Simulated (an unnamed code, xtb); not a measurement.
One start relaxed at several levels (xtb for GFN2-xTB, else the unnamed code in def2-TZVP; the unnamed code runs restricted): GeF3(OH), start shape: square pyramidal with the centre at the apex.

```xyz
6

Ge     0.1948     0.0487     0.6744
O     -0.1500     0.8023    -1.0718
H      0.0034     1.7574    -1.1437
F     -1.6284    -0.1734     0.5750
F      0.0426    -1.6870     1.2642
F      1.5377    -0.7478    -0.2982
```
Charge 0, spin multiplicity 1.

The start has about Cs symmetry, which a relaxation tends to keep; saddle points are then followed down their imaginary modes, and whether a run stops on one can hang on numerical noise. Bonds are judged by distance (1.2 times the sum of covalent radii, 1.32 for bridging hydrogen, 1.5 where pieces are held stiffly; atoms across a flat four-ring of two O, N, S or halogen bridges, and doubly bridged s-block atoms, are not joined).

```csv
level,first stationary point,lowering from it (kcal/mol),final structure,point group,F–Ge bonds (Å),Ge–O bonds (Å),O–H bonds (Å),lowest mode (cm⁻¹),"rough cost (core-s, shared machine)"
GFN2-xTB,"first-order saddle, 105i cm⁻¹",0.2,"same bonds, tetrahedral",Cs,1.672 to 1.692,1.676,0.959,100,-
PBE,"first-order saddle, 66i cm⁻¹",0.1,"same bonds, tetrahedral",Cs,1.719 to 1.729,1.755,0.974,69,500
B3LYP (VWN5),"first-order saddle, 79i cm⁻¹",0.1,"same bonds, tetrahedral",Cs,1.705 to 1.714,1.739,0.965,87,900
```
